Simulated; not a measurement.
(Et2Ga-mu-NMe2)2 (C₁₂H₃₂Ga₂N₂). Charge 0, multiplicity 3. Geometry r2SCAN-D4/def2-SVP, that of the neutral singlet; atoms count from 1.

```xyz
48

Ga    0.235    1.237   -0.698
C     0.335    3.089    0.017
C    -0.686    4.037   -0.623
C     0.201    0.906   -2.658
C     1.301    1.653   -3.421
N     1.587    0.029    0.231
C     2.234    0.670    1.379
C     2.604   -0.544   -0.654
Ga    0.111   -1.277    0.767
C     0.088   -1.521    2.741
C    -1.072   -2.372    3.271
C     0.107   -2.771   -0.547
C    -0.988   -3.825   -0.347
N    -1.241    0.149    0.199
C    -2.279   -0.321   -0.722
C    -1.860    0.852    1.326
H     0.220    3.092    1.116
H     1.359    3.463   -0.170
H    -0.592    5.075   -0.255
H    -0.576    4.073   -1.720
H    -1.724    3.720   -0.421
H    -0.791    1.227   -3.028
H     0.254   -0.177   -2.872
H     1.258    2.740   -3.234
H     2.308    1.320   -3.119
H     1.232    1.511   -4.515
H     2.827   -0.057    1.968
H     1.483    1.112    2.051
H     2.917    1.479    1.058
H     3.195   -1.327   -0.139
H     2.134   -1.000   -1.537
H     3.315    0.229   -1.003
H     1.050   -1.983    3.032
H     0.084   -0.532    3.235
H    -1.053   -3.392    2.856
H    -1.054   -2.472    4.371
H    -2.054   -1.942    3.007
H     1.100   -3.256   -0.492
H     0.048   -2.353   -1.569
H    -1.999   -3.387   -0.403
H    -0.944   -4.628   -1.104
H    -0.907   -4.311    0.640
H    -2.992   -0.998   -0.213
H    -1.829   -0.869   -1.563
H    -2.862    0.522   -1.139
H    -2.442    1.729    0.985
H    -1.094    1.211    2.028
H    -2.548    0.191    1.886
```

Single mean-field runs in def2-TZVP are fitted with def2-universal-jkfit. At PBE0-D4/def2-TZVP a singlet of charge 0 lies 5.77 eV below the triplet at the same geometry.

**Question.** Estimate the Mulliken populations of the heavy atoms from the PBE0/def2-TZVP orbitals of the program.

**Answer.** 
```tsv
atom	charge (e)	spin (α − β)
Ga1	-0.38	0.42
C2	-0.18	0.08
C3	-0.24	-0.12
C4	-0.19	-0.05
C5	-0.38	0.01
N6	-0.02	0.08
C7	-0.31	0.00
C8	-0.33	-0.02
Ga9	-0.36	0.48
C10	-0.17	0.09
C11	-0.21	-0.14
C12	-0.23	-0.02
C13	-0.29	-0.06
N14	0.12	0.47
C15	-0.08	-0.27
C16	-0.13	-0.20
```
Mulliken values depend strongly on the basis.

**Question.** Where does the spin sit?

**Answer.** Summed by element: Ga 0.90, C -0.68, N 0.55, H 1.24, of 2 unpaired in all. Largest on single atoms: Ga9 0.48, N14 0.47, Ga1 0.42.

**Question.** And the Mayer bond orders between heavy atoms (over 0.3)?

**Answer.** Ga1–C2 0.89 (1.99 Å); Ga1–C4 0.95 (1.99 Å); Ga1–N6 0.66 (2.04 Å); Ga1–Ga9 0.41 (2.91 Å); Ga1–N14 0.52 (2.04 Å); C2–C3 1.01 (1.53 Å); C4–C5 0.97 (1.53 Å); N6–C7 0.96 (1.47 Å); N6–C8 0.96 (1.46 Å); N6–Ga9 0.63 (2.04 Å); Ga9–C10 0.84 (1.99 Å); Ga9–C12 0.94 (1.99 Å); Ga9–N14 0.48 (2.05 Å); C10–C11 1.02 (1.53 Å); C12–C13 1.00 (1.53 Å); N14–C15 1.00 (1.46 Å); N14–C16 0.98 (1.47 Å).
